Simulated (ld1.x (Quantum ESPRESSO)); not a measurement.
Pseudopotential generation for Lr: TM semilocal, PBE, scalar-relativistic.

ld1.x (Quantum ESPRESSO) 7.5 was run on this input:

```
&input
   title='Lr', zed=103., rel=1, dft='PBE', iswitch=3,
   config='[Rn] 5f14 6d0 7s2 7p0',
   nld=4, rlderiv=3.00, eminld=-5.0, emaxld=5.0, deld=0.02
 /
 &inputp
   pseudotype=1, tm=.true., lloc=3,
   nlcc=.false.,
   file_pseudopw='Lr.pp', file_wfcaegen='ae.wfc', file_wfcncgen='nc.wfc'
 /
4
7S  1  0   2.00   0.00  2.75  2.75  0.0
6P  2  1   6.00   0.00  2.35  2.35  0.0
6D  3  2   0.00   0.00  2.75  2.75  0.0
5F  4  3  14.00   0.00  1.20  1.20  0.0
 &test
   configts(1)='5f14 6p6 6d0 7s2 7p0'
 /
```

Command:

```bash
ld1.x < Lr.in > Lr.out
```

The program printed (shortened: banner, matrices, multipoles, cross overlaps and the repeated all-electron block are left out):

```
Program LD1 v.7.5
     --------------------------- All-electron run ----------------------------

     Lr
     scalar relativistic calculation

     atomic number is103.00
     dft =PBE   lsd =0 sic =0 latt =0  beta=0.20 tr2=1.0E-14
     Exchange-correlation= PBE
                           (   1   4   3   4   0   0   0)
     mesh =1301 r(mesh) = 101.01520 a.u. xmin = -7.00 dx = 0.01250
     1 Ry =  13.60569312 eV, c = 137.03599908

     n l     nl                  e(Ry)          e(Ha)          e(eV)
     1 0     1S 1( 2.00)    -11345.1642     -5672.5821   -154358.8226
     2 0     2S 1( 2.00)     -2220.2415     -1110.1208    -30207.9251
     2 1     2P 1( 6.00)     -1751.8179      -875.9089    -23834.6964
     3 0     3S 1( 2.00)      -580.2908      -290.1454     -7895.2587
     3 1     3P 1( 6.00)      -453.6921      -226.8461     -6172.7960
     4 0     4S 1( 2.00)      -157.5767       -78.7883     -2143.9397
     4 1     4P 1( 6.00)      -116.5195       -58.2597     -1585.3279
     3 2     3D 1(10.00)      -364.1595      -182.0797     -4954.6421
     5 0     5S 1( 2.00)       -37.3134       -18.6567      -507.6752
     5 1     5P 1( 6.00)       -24.0546       -12.0273      -327.2792
     4 2     4D 1(10.00)       -82.3911       -41.1955     -1120.9875
     6 0     6S 1( 2.00)        -5.8123        -2.9062       -79.0808
     5 2     5D 1(10.00)       -12.2005        -6.1003      -165.9967
     4 3     4F 1(14.00)       -48.5523       -24.2761      -660.5874
     6 1     6P 1( 6.00)        -2.7732        -1.3866       -37.7319
     5 3     5F 1(14.00)        -1.4491        -0.7246       -19.7163
     6 2     6D 1( 0.00)        -0.5895        -0.2947        -8.0205
     7 0     7S 1( 2.00)        -0.8431        -0.4216       -11.4716
     7 1     7P 1( 0.00)        -0.4369        -0.2185        -5.9444

     final scf error:  6.3E-15 reached in  28 iterations

     Etot =  -75098.131223 Ry,  -37549.065611 Ha,-1021762.127527 eV

     Ekin =   94103.064344 Ry,   47051.532172 Ha, 1280337.415398 eV
     Encl = -195419.277682 Ry,  -97709.638841 Ha,-2658814.722455 eV
     Eh   =   27383.217842 Ry,   13691.608921 Ha,  372567.658672 eV
     Exc  =   -1165.135727 Ry,    -582.567863 Ha,  -15852.479143 eV

     normalization and overlap integrals

     s(1S/1S) =  1.000000  <r> =   0.0114  <r2> =    0.0002  r(max) =   0.0064
     s(2S/2S) =  1.000000  <r> =   0.0478  <r2> =    0.0027  r(max) =   0.0399
     s(2P/2P) =  1.000000  <r> =   0.0463  <r2> =    0.0026  r(max) =   0.0356
     s(3S/3S) =  1.000000  <r> =   0.1238  <r2> =    0.0176  r(max) =   0.1139
     s(3P/3P) =  1.000000  <r> =   0.1312  <r2> =    0.0200  r(max) =   0.1213
     s(4S/4S) =  1.000000  <r> =   0.2653  <r2> =    0.0794  r(max) =   0.2535
     s(4P/4P) =  1.000000  <r> =   0.2917  <r2> =    0.0966  r(max) =   0.2767
     s(3D/3D) =  1.000000  <r> =   0.1202  <r2> =    0.0169  r(max) =   0.0993
     s(5S/5S) =  1.000000  <r> =   0.5343  <r2> =    0.3191  r(max) =   0.5106
     s(5P/5P) =  1.000000  <r> =   0.6104  <r2> =    0.4182  r(max) =   0.5786
     s(4D/4D) =  1.000000  <r> =   0.3012  <r2> =    0.1042  r(max) =   0.2802
     s(6S/6S) =  1.000000  <r> =   1.1696  <r2> =    1.5293  r(max) =   1.0674
     s(5D/5D) =  1.000000  <r> =   0.7020  <r2> =    0.5596  r(max) =   0.6394
     s(4F/4F) =  1.000000  <r> =   0.2897  <r2> =    0.0972  r(max) =   0.2382
     s(6P/6P) =  1.000000  <r> =   1.5022  <r2> =    2.5463  r(max) =   1.3202
     s(5F/5F) =  1.000000  <r> =   0.9894  <r2> =    1.1935  r(max) =   0.7617
     s(6D/6D) =  1.000000  <r> =   2.6614  <r2> =    8.4020  r(max) =   1.9943
     s(7S/7S) =  1.000000  <r> =   3.1741  <r2> =   11.3143  r(max) =   2.7601
     s(7P/7P) =  1.000000  <r> =   4.4954  <r2> =   22.7258  r(max) =   3.9168

     ------------------------ End of All-electron run ------------------------

     --------------------- Generating NC pseudopotential ---------------------

      Generating local pot.: lloc=3, matching radius rcloc =   1.2000

      Wfc   7S  rcut= 2.760  Using Troullier-Martins method

      Wfc   6P  rcut= 2.376  Using Troullier-Martins method

      Wfc   6D  rcut= 2.760  Using Troullier-Martins method

     ------------------- End of pseudopotential generation -------------------

     Computing logarithmic derivative in   2.99379

       Warning: n=3, l=1 expected 1 nodes, found 0
       Setting wfc to zero for this iteration
       (This warning will only be printed once per wavefunction)

     Computing logarithmic derivative in   2.99379
     Computing the partial wave expansion
     R is outside the sphere for l=    0 j= 0.00
     R is outside the sphere for l=    1 j= 0.00
     R is outside the sphere for l=    2 j= 0.00
       no projector for channel:   3

     ---------------------- Testing the pseudopotential ----------------------

     Lr
     scalar relativistic calculation

     atomic number is103.00   valence charge is 23.00
     dft =PBE   lsd =0 sic =0 latt =0  beta=0.20 tr2=1.0E-14
     mesh =1301 r(mesh) = 101.01520 xmin = -7.00 dx = 0.01250

     n l     nl             e AE (Ry)        e PS (Ry)    De AE-PS (Ry)
     4 3     5F   1(14.00)       -1.44912       -1.44911       -0.00001
     2 1     6P   1( 6.00)       -2.77325       -2.77325        0.00000
     3 2     6D   1( 0.00)       -0.58950       -0.58950        0.00000
     1 0     7S   1( 2.00)       -0.84315       -0.84315        0.00000
     3 1     7P   1( 0.00)       -0.43690       -0.43690        0.00000

     eps = 5.4E-15  iter =198

     Etot =  -75098.131223 Ry,  -37549.065611 Ha,-1021762.127527 eV
     Etotps =  -374.957838 Ry,    -187.478919 Ha,   -5101.561283 eV

     Ekin =     327.400003 Ry,     163.700002 Ha,    4454.503974 eV
     Encl =   -1040.529654 Ry,    -520.264827 Ha,  -14157.127154 eV
     Ehrt =     346.725243 Ry,     173.362621 Ha,    4717.437251 eV
     Ecxc =     -34.181122 Ry,     -17.090561 Ha,    -465.057850 eV
     Epseu=      25.627691 Ry,      12.813845 Ha,     348.682497 eV

     ---------------------- End of pseudopotential test ----------------------
```

Generation and configuration tests took about 4 s on one core of a shared server CPU.

Transferability test of the new file with ld1.x, input:

```
&input
   title='Lr', zed=103., rel=1, dft='PBE', iswitch=2,
   config='[Rn] 5f14 6d0 7s2 7p0'
 /
 &test
   file_pseudo='Lr.pp', nconf=8,
   configts(1)='5f14 6p6 6d0 7s2 7p0',
   configts(2)='5f14 6p6 6d0 7s2 7p1',
   configts(3)='5f14 6p6 6d0 7s1 7p0',
   configts(4)='5f14 6p6 6d0 7s0 7p0',
   configts(5)='5f14 6p6 6d0 7s2 7p0.5',
   configts(6)='5f14 6p5 6d0 7s2 7p1',
   configts(7)='5f13 6p6 6d1 7s2 7p0',
   configts(8)='5f14 6p6 6d1 7s1 7p0'
 /
```

```bash
ld1.x < Lr.test.in > Lr.test.out
```

Pseudopotential blocks of its output, shortened (energy terms left out; the distinct warnings before each block abridged to one line each):

```
     Warning: n=3, l=1 expected 1 nodes, found 0
     ---------------------- Testing the pseudopotential ----------------------

     n l     nl             e AE (Ry)        e PS (Ry)    De AE-PS (Ry)
     4 3     5F   1(14.00)       -1.44912       -1.44911       -0.00001
     2 1     6P   1( 6.00)       -2.77325       -2.77325        0.00000
     3 2     6D   1( 0.00)       -0.58950       -0.58950        0.00000
     1 0     7S   1( 2.00)       -0.84315       -0.84315        0.00000
     3 1     7P   1( 0.00)       -0.43690       -0.43690        0.00000

     eps = 5.0E-15  iter = 98

     Etot =  -75098.131223 Ry,  -37549.065611 Ha,-1021762.127527 eV
     Etotps =  -374.957838 Ry,    -187.478919 Ha,   -5101.561283 eV

     ---------------------- End of pseudopotential test ----------------------

          Warning: convergence not achieved
     Warning: n=1, l=0 expected 0 nodes, found 2
     Warning: n=2, l=1 expected 0 nodes, found 1
     Warning: n=3, l=2 expected 0 nodes, found 1
     ---------------------- Testing the pseudopotential ----------------------

     n l     nl             e AE (Ry)        e PS (Ry)    De AE-PS (Ry)
     4 3     5F   1(14.00)       -1.05286       -0.00000       -1.05286  !
     2 1     6P   1( 6.00)       -2.37763       -0.00000       -2.37763  !
     3 2     6D   1( 0.00)       -0.21694       -0.21694        0.00000
     1 0     7S   1( 2.00)       -0.48318       -0.00000       -0.48318  !
     3 1     7P   1( 1.00)       -0.13941       -0.00000       -0.13941  !

     eps = 6.2E-01  iter =201

     Etot =  -75098.415053 Ry,  -37549.207526 Ha,-1021765.989233 eV
     Etotps =  -152.133222 Ry,     -76.066611 Ha,   -2069.877932 eV
     dEtot_ae =      -0.283830 Ry
     dEtot_ps =     222.824616 Ry,   Delta E=    -223.108446 Ry

     ---------------------- End of pseudopotential test ----------------------

          Warning: convergence not achieved
     ---------------------- Testing the pseudopotential ----------------------

     n l     nl             e AE (Ry)        e PS (Ry)    De AE-PS (Ry)
     4 3     5F   1(14.00)       -2.07431       -2.06468       -0.00964  !
     2 1     6P   1( 6.00)       -3.39345       -3.38869       -0.00476
     3 2     6D   1( 0.00)       -1.13868       -1.13724       -0.00144
     1 0     7S   1( 1.00)       -1.34337       -1.34285       -0.00052
     3 1     7P   1( 0.00)       -0.85074       -0.25522       -0.59552  !

     eps = 2.4E-13  iter =201

     Etot =  -75097.042179 Ry,  -37548.521090 Ha,-1021747.310338 eV
     Etotps =  -373.868389 Ry,    -186.934195 Ha,   -5086.738575 eV
     dEtot_ae =       1.089043 Ry
     dEtot_ps =       1.089449 Ry,   Delta E=      -0.000406 Ry

     ---------------------- End of pseudopotential test ----------------------

          ---------------------- Testing the pseudopotential ----------------------

     n l     nl             e AE (Ry)        e PS (Ry)    De AE-PS (Ry)
     4 3     5F   1(14.00)       -2.75998       -2.73811       -0.02187  !
     2 1     6P   1( 6.00)       -4.06989       -4.05972       -0.01017  !
     3 2     6D   1( 0.00)       -1.73973       -1.73677       -0.00296
     1 0     7S   1( 0.00)       -1.87914       -1.87881       -0.00033
     3 1     7P   1( 0.00)       -1.28564       -0.40422       -0.88142  !

     eps = 5.1E-15  iter = 15

     Etot =  -75095.432234 Ry,  -37547.716117 Ha,-1021725.405914 eV
     Etotps =  -372.258082 Ry,    -186.129041 Ha,   -5064.829220 eV
     dEtot_ae =       2.698989 Ry
     dEtot_ps =       2.699757 Ry,   Delta E=      -0.000768 Ry

     ---------------------- End of pseudopotential test ----------------------

          BEWARE! Errors in PS-KS equations
     ---------------------- Testing the pseudopotential ----------------------

     n l     nl             e AE (Ry)        e PS (Ry)    De AE-PS (Ry)
     4 3     5F   1(14.00)       -1.23830       -1.44911        0.21081  !
     2 1     6P   1( 6.00)       -2.56288       -2.77325        0.21037  !
     3 2     6D   1( 0.00)       -0.39286       -0.51072        0.11786  !
     1 0     7S   1( 2.00)       -0.65485       -0.84315        0.18829  !
     3 1     7P   1( 0.50)       -0.28189       -0.01854       -0.26335  !

     eps = 3.4E-15  iter = 70

     Etot =  -75098.310448 Ry,  -37549.155224 Ha,-1021764.566007 eV
     Etotps =  -374.967110 Ry,    -187.483555 Ha,   -5101.687427 eV
     dEtot_ae =      -0.179225 Ry
     dEtot_ps =      -0.009271 Ry,   Delta E=      -0.169953 Ry

     ---------------------- End of pseudopotential test ----------------------

          BEWARE! Errors in PS-KS equations
     ---------------------- Testing the pseudopotential ----------------------

     n l     nl             e AE (Ry)        e PS (Ry)    De AE-PS (Ry)
     4 3     5F   1(14.00)       -1.92593       -2.43236        0.50643  !
     2 1     6P   1( 5.00)       -3.19175       -3.69121        0.49946  !
     3 2     6D   1( 0.00)       -0.84956       -1.10442        0.25487  !
     1 0     7S   1( 2.00)       -1.02804       -1.46341        0.43538  !
     3 1     7P   1( 1.00)       -0.54802       -0.06885       -0.47917  !

     eps = 7.7E-15  iter = 47

     Etot =  -75095.645009 Ry,  -37547.822504 Ha,-1021728.300861 eV
     Etotps =  -371.800206 Ry,    -185.900103 Ha,   -5058.599507 eV
     dEtot_ae =       2.486214 Ry
     dEtot_ps =       3.157632 Ry,   Delta E=      -0.671418 Ry

     ---------------------- End of pseudopotential test ----------------------

          ---------------------- Testing the pseudopotential ----------------------

     n l     nl             e AE (Ry)        e PS (Ry)    De AE-PS (Ry)
     4 3     5F   1(13.00)       -1.84299       -1.84550        0.00251
     2 1     6P   1( 6.00)       -3.01860       -3.02683        0.00822  !
     3 2     6D   1( 1.00)       -0.69534       -0.69462       -0.00072
     1 0     7S   1( 2.00)       -0.90633       -0.89882       -0.00751  !
     3 1     7P   1( 0.00)       -0.46406       -0.13922       -0.32484  !

     eps = 6.3E-15  iter =112

     Etot =  -75097.123259 Ry,  -37548.561630 Ha,-1021748.413482 eV
     Etotps =  -373.953080 Ry,    -186.976540 Ha,   -5087.890854 eV
     dEtot_ae =       1.007964 Ry
     dEtot_ps =       1.004758 Ry,   Delta E=       0.003206 Ry

     ---------------------- End of pseudopotential test ----------------------

          Warning: convergence not achieved
     ---------------------- Testing the pseudopotential ----------------------

     n l     nl             e AE (Ry)        e PS (Ry)    De AE-PS (Ry)
     4 3     5F   1(14.00)       -1.36209       -1.35563       -0.00646  !
     2 1     6P   1( 6.00)       -2.69110       -2.68814       -0.00296
     3 2     6D   1( 1.00)       -0.54008       -0.53985       -0.00023
     1 0     7S   1( 1.00)       -0.80600       -0.80675        0.00075
     3 1     7P   1( 0.00)       -0.41799       -0.41799        0.00000

     eps = 7.3E-10  iter =201

     Etot =  -75097.871656 Ry,  -37548.935828 Ha,-1021758.595941 eV
     Etotps =  -374.697305 Ry,    -187.348653 Ha,   -5098.016547 eV
     dEtot_ae =       0.259567 Ry
     dEtot_ps =       0.260533 Ry,   Delta E=      -0.000966 Ry

     ---------------------- End of pseudopotential test ----------------------
```
